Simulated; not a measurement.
Task: Valence configurations of Db I (all share [Rn]). Method: Dirac Kohn-Sham, PBE, spin-unpolarised, spherical densities, finite nucleus; open shells are shared between the two j in proportion to 2j + 1; Fermi nuclear charge, rms radius 5.96 fm (estimated from 0.836 A^(1/3) + 0.57 fm); computed with a radial shooting solver on a logarithmic mesh with Libxc functionals. Order these by energy: 5f13 6d4 7s2; 5f14 6d3 7s2; 5f13.5 6d3 7s2 7p0.5; 5f14 6d4 7p1; 5f12 6d3 7s2 7p2; 5f13 6d3.5 7s2 7p0.5; 5f14 6d2 7s2 7p1; 5f13 6d3 7s2 7p1; 5f14 6d3 7p2; 5f14 6d4 7s1.

Result: From the lowest, in eV above it: 5f14 6d3 7s2 0.000; 5f14 6d2 7s2 7p1 2.152; 5f14 6d4 7s1 3.484; 5f14 6d4 7p1 8.457; 5f14 6d3 7p2 10.751; 5f13.5 6d3 7s2 7p0.5 11.709; 5f13 6d4 7s2 22.189; 5f13 6d3.5 7s2 7p0.5 23.570; 5f13 6d3 7s2 7p1 25.278; 5f12 6d3 7s2 7p2 58.255. NIST lists [Rn] 5f14 6d3 7s2 as the ground configuration; this level of theory agrees among the configurations tried. The energies are those of spherical spin-averaged densities, not of single terms.

Cost: 10 timed runs behind this took 0.29 to 0.31 s of wall time each (median 0.3 s), on one thread (processor not recorded).
